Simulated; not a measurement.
Values are calculated unless marked as measured or tabulated.
Question: Code: a radial shooting solver on a logarithmic mesh with Libxc functionals. Model: Dirac Kohn-Sham, LDA (Slater exchange, Perdew-Wang correlation), spin-unpolarised, spherical densities, finite nucleus; open shells fill j = l - 1/2 first; Fermi nuclear charge, rms radius of each element as measured or else 0.836 A^(1/3) + 0.57 fm. Each species is in its NIST ground configuration. Rank Kr, Ne, Rn, Ar, Xe by mean radius of the outermost orbital (bohr), largest first.

Answer: Rn 2.59, Xe 2.35, Kr 1.96, Ar 1.67, Ne 0.982.

Time and hardware: 10 timed runs behind this took 0.03 to 0.14 s of wall time each (median 0.08 s), on one thread (processor not recorded).
